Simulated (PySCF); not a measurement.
Computed with PBE-D3(BJ)/def2-TZVP // TPSS-D3(BJ)/def2-SVP run with PySCF. All species are isolated molecules in the gas phase. 

Reference species: [Cu(CO)(CH3)] (neutral, multiplicity 1).

```
Quantity                Value
-------------------  --------
HOMO                 -5.66 eV
coordination number         2
```

Changed species: [Cu(CO)(H)] (L = CO, X = H; the reference has L = CO, X = CH3).

**Question.** Predict the effect on the HOMO and coordination number.

**Answer.** the HOMO drops by 0.41 eV, to -6.07 eV; the coordination number is nearly the same.
